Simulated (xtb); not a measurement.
Intended: C₃H₃ (SMILES [CH]1C=C1), doublet, geometry from GFN2-xTB, atoms displaced at random by about 0.06 Å a coordinate, GFN2-xTB (xtb).

The xtb input:
```
$ xtb mol.xyz --gfn 2 --chrg 0 --uhf 1 --opt --cycles 2 --json

# file mol.xyz
6

C     -0.05441549    -0.08284840     0.88712329
C      0.08329600    -0.64363017    -0.41169256
C      0.08541615     0.62372743    -0.43656576
H     -0.82278957    -0.06583575     1.62217226
H     -0.02451429    -1.57152875    -1.00823831
H     -0.04253929     1.66503855    -1.07252435
```

The log (banner, timings and long lists left out):

```
     3   6 C        2.887    -0.029    28.730     8.788
     4   1 H        0.926     0.029     2.599     2.521
     5   1 H        0.928     0.053     2.277     2.359
     6   1 H        0.929     0.058     2.226     2.333

 Mol. C6AA /au·bohr⁶  :        433.157853
 Mol. C8AA /au·bohr⁸  :      10643.063339
 Mol. α(0) /au        :         33.779547

Wiberg/Mayer (AO) data.
largest (>0.10) Wiberg bond orders for each atom

 ---------------------------------------------------------------------------
     #   Z sym  total        # sym  WBO       # sym  WBO       # sym  WBO
 ---------------------------------------------------------------------------
     1   6 C    3.304 --     2 C    1.171     3 C    1.125     4 H    0.972
     2   6 C    3.922 --     3 C    1.769     1 C    1.171     5 H    0.965
     3   6 C    3.891 --     2 C    1.769     1 C    1.125     6 H    0.969
     4   1 H    0.997 --     1 C    0.972
     5   1 H    0.997 --     2 C    0.965
     6   1 H    0.997 --     3 C    0.969
 ---------------------------------------------------------------------------

Topologies differ in total number of bonds
Writing topology from bond orders to xtbtopo.mol

molecular dipole:
                 x           y           z       tot (Debye)
 q only:       -0.058      -0.019      -0.273
   full:       -0.294      -0.022      -0.510       1.497
molecular quadrupole (traceless):
                xx          xy          yy          xz          yz          zz
 q only:       -0.536      -0.049       0.693      -0.154       0.074      -0.157
  q+dip:       -1.615      -0.187       2.135      -0.995       0.363      -0.520
   full:       -0.277      -0.201       1.142      -0.751       0.235      -0.865

optimized geometry written to: xtbopt.xyz

           -------------------------------------------------
          | TOTAL ENERGY               -7.745952036243 Eh   |
          | GRADIENT NORM               0.065886460524 Eh/α |
          | HOMO-LUMO GAP               1.243535874365 eV   |
           -------------------------------------------------

normal termination of xtb
```

### Question
What went wrong, and how is it mended?

### Answer
--cycles 2 stops the optimiser early. The run doesn't converge: `*** FAILED TO CONVERGE GEOMETRY OPTIMIZATION IN 2 ITERATIONS ***`. Mend: leave the default.
```diff
-$ xtb mol.xyz --gfn 2 --chrg 0 --uhf 1 --opt --cycles 2 --json
+$ xtb mol.xyz --gfn 2 --chrg 0 --uhf 1 --opt --json
```
The mended run converges to -7.75026 Eh.
